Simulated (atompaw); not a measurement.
**Cutoff test, Hg (Z = 80), PAW (atompaw)**

atompaw 4.2.0.5 input, output lines left out:

```
Hg 80
GGA-PBE scalarrelativistic loggrid 2001 logderivrange -3 5 201
6 6 5 4 0 0
6 1 0
0 0 0
c
c
c
c
c
v
c
c
c
c
v
c
c
v
c
2
3.00 2.80 2.65 2.10
y
4.35
n
y
0.25
n
y
-0.4
n
custom rrkj vanderbiltortho besselshape
3 0.5 ultrasoft
3.00
3.00
3.00
3.00
3.00
3.00
```

The pseudo-atom Hamiltonian at the reference potential is diagonalised in spherical Bessel functions j_l(qr) that vanish at 20 bohr, with q² up to the cutoff. All-electron valence levels (Ry): 6s -0.5010, 6p -0.0769, 5d -0.7247.

Problem. How do the lowest levels (Ry) of each channel move with the cutoff, and are there ghosts?

Solution.

```
cutoff (Ry)     s #1    s #2     p #1    p #2     d #1    d #2    f #1    f #2  Σ f·Δε (mRy)
          8  -0.5010  0.0070  -0.0768  0.0547  -0.7200  0.0695  0.1154  0.2441          47.1
         10  -0.5010  0.0070  -0.0768  0.0547  -0.7237  0.0693  0.1154  0.2441          10.2
         12  -0.5010  0.0070  -0.0768  0.0547  -0.7245  0.0692  0.1154  0.2441           2.1
         15  -0.5010  0.0070  -0.0768  0.0547  -0.7246  0.0689  0.1154  0.2441           1.7
         18  -0.5010  0.0070  -0.0768  0.0547  -0.7247  0.0686  0.1154  0.2441           0.5
         21  -0.5010  0.0070  -0.0768  0.0547  -0.7247  0.0686  0.1154  0.2441           0.2
         25  -0.5010  0.0070  -0.0768  0.0547  -0.7247  0.0686  0.1154  0.2441           0.2
        400  -0.5010  0.0070  -0.0768  0.0547  -0.7247  0.0686  0.1154  0.2441           0.0
```

Result: no extra level below or beside the all-electron valence levels (s, p, d, f tested); 10 mRy is reached at 12 Ry and 1 mRy at 18 Ry.

Run time: the atompaw run behind this took 9.7 s on one thread (processor not recorded).
